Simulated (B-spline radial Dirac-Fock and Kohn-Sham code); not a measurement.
**Core and valence levels of Md**

System: the free mendelevium atom, configuration 1s2 2s2 2p6 3s2 3p6 3d10 4s2 4p6 4d10 4f14 5s2 5p6 5d10 5f13 6s2 6p6 7s2; nuclear rms radius 5.8921 fm (A = 258).

Input of the calculation (task.json; shells as n, l, electrons):

```json
{"items": [{
  "Z": 101,
  "q": 0,
  "cfg": [[1, 0, 2], [2, 0, 2], [2, 1, 6], [3, 0, 2], [3, 1, 6], [3, 2, 10], [4, 0, 2], [4, 1, 6], [4, 2, 10], [4, 3, 14], [5, 0, 2], [5, 1, 6], [5, 2, 10], [5, 3, 13], [6, 0, 2], [6, 1, 6], [7, 0, 2]],
  "A": 258,
  "rrms": 5.8921,
  "do": ["binding"],
  "screen": [6, 2]
}]}
```

Run with: `python xray_run.py task.json out`

Model: Dirac-Fock energy differences between relaxed states, corrected for Breit and QED terms. Program: a B-spline atomic structure program. No correlation. Energies are counted from the vacuum level. Subshells whose hole state is unreliable or did not converge are left out.

All terms are in eV, carry their sign (relaxation lowers the binding energy) and add up to the binding energy; ⟨r⟩ is the mean radius of the orbital in the initial state.

| subshell | −ε (Koopmans) | relaxation | Breit | QED | binding energy | ⟨r⟩ (bohr) |
| --- | --- | --- | --- | --- | --- | --- |
| K (1s) | 146671.7 | -118.10 | -668.92 | -358.94 | 145525.7 | 0.012 |
| L1 (2s) | 28624.1 | -72.19 | -87.47 | -63.32 | 28401.1 | 0.049 |
| L2 (2p1/2) | 27674.1 | -78.81 | -145.16 | -8.19 | 27441.9 | 0.039 |
| L3 (2p3/2) | 21509.9 | -70.54 | -71.03 | -8.96 | 21359.4 | 0.050 |
| M1 (3s) | 7526.6 | -43.31 | -18.07 | -14.80 | 7450.4 | 0.127 |
| M2 (3p1/2) | 7090.7 | -45.21 | -30.27 | -2.38 | 7012.8 | 0.119 |
| M3 (3p3/2) | 5623.4 | -40.62 | -13.85 | -2.52 | 5566.4 | 0.139 |
| M4 (3d3/2) | 4952.2 | -44.73 | -12.91 | 0.93 | 4895.5 | 0.120 |
| M5 (3d5/2) | 4674.3 | -43.31 | -8.59 | 0.28 | 4622.7 | 0.126 |
| N1 (4s) | 2065.4 | -22.98 | -4.42 | -4.07 | 2033.9 | 0.274 |
| N2 (4p1/2) | 1861.5 | -23.29 | -7.51 | -0.56 | 1830.1 | 0.271 |
| N3 (4p3/2) | 1456.9 | -20.83 | -2.93 | -0.63 | 1432.5 | 0.309 |
| N4 (4d3/2) | 1137.1 | -21.34 | -2.36 | 0.28 | 1113.7 | 0.303 |
| N5 (4d5/2) | 1065.3 | -20.65 | -1.28 | 0.12 | 1043.5 | 0.314 |
| O1 (5s) | 492.7 | -11.34 | -1.08 | -1.08 | 479.2 | 0.561 |
| O2 (5p1/2) | 406.2 | -11.01 | -1.78 | -0.12 | 393.3 | 0.578 |
| O3 (5p3/2) | 301.6 | -9.38 | -0.57 | -0.13 | 291.5 | 0.657 |
| O4 (5d3/2) | 173.2 | -8.40 | -0.35 | 0.09 | 164.6 | 0.719 |
| O5 (5d5/2) | 157.3 | -7.89 | -0.11 | 0.05 | 149.3 | 0.747 |
| O6,7 (5f) | 13.23 | -4.98 | 0.12 | 0.05 | 8.41 | 1.087 |
| P1 (6s) | 73.86 | -3.23 | -0.19 | -0.21 | 70.23 | 1.250 |
| P2 (6p1/2) | 45.62 | -2.89 | -0.28 | 0.00 | 42.44 | 1.382 |
| P3 (6p3/2) | 28.27 | -2.00 | -0.05 | 0.00 | 26.21 | 1.677 |
| Q1 (7s) | 5.62 | -0.21 | -0.01 | -0.01 | 5.40 | 4.081 |

For the deepest level, K (1s), the Breit terms make up -0.460 % of the binding energy, QED -0.247 % and orbital relaxation -0.081 %.

Going to the tabulated ground configuration of the next ion removes an electron from Q1 (7s), computed at 5.40 eV. NIST lists 6.58 ± 0.07 eV as the ionisation energy of this species (semi-empirical), +1.18 eV from the computed value. Where a p, d or f shell is open in either ion the computed value averages over both j values and all terms, while the table refers to the lowest levels; that difference holds spin-orbit splitting (largest in heavy or highly charged ions), term energies where several electrons share open shells, and correlation, and it can reach 10 % or more.
